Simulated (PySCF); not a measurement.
Diatomic anions of O with the halogens

PBE0 with double-zeta basis sets in PySCF, for the lowest determinant that a PBE0 search found; no spin–orbit coupling. De refers to high-spin ground-configuration atoms (the charge goes to the atom of lower measured ionisation energy or higher electron affinity, which is not always the lowest computed limit). A positive dipole points towards O; it is taken about the centre of mass and depends on that origin.

```tsv
M	basis	charged atom	state (unpaired electrons)	Re (Å)	ωe (cm⁻¹)	De (eV)	μ (D)
F	aug-cc-pVDZ	F−	singlet (closed shell)	1.493	827	1.04	-1.71
I	aug-cc-pVDZ-PP/aug-cc-pVDZ	I−	singlet (closed shell)	1.970	604	1.39	-4.21
At	aug-cc-pVDZ-PP/aug-cc-pVDZ	At−	singlet (closed shell)	2.068	562	n/a	-5.02
```

The shortest bond is that of OF⁻ (1.493 Å), the longest that of AtO⁻ (2.068 Å).

Down a group the atoms grow and get heavier, so bonds lengthen and wavenumbers fall; this series shows no clear exception.

These are scalar-relativistic numbers at best; spin–orbit coupling would shift them, the dissociation energy most. For an ion De counts to the pair picked by the measured ionisation energies or electron affinities, which need not be the lowest pair at this level. The highest Kohn–Sham level is positive in some of these anions. Much of that is self-interaction error, but it also means that the finite basis helps to hold the extra electron.
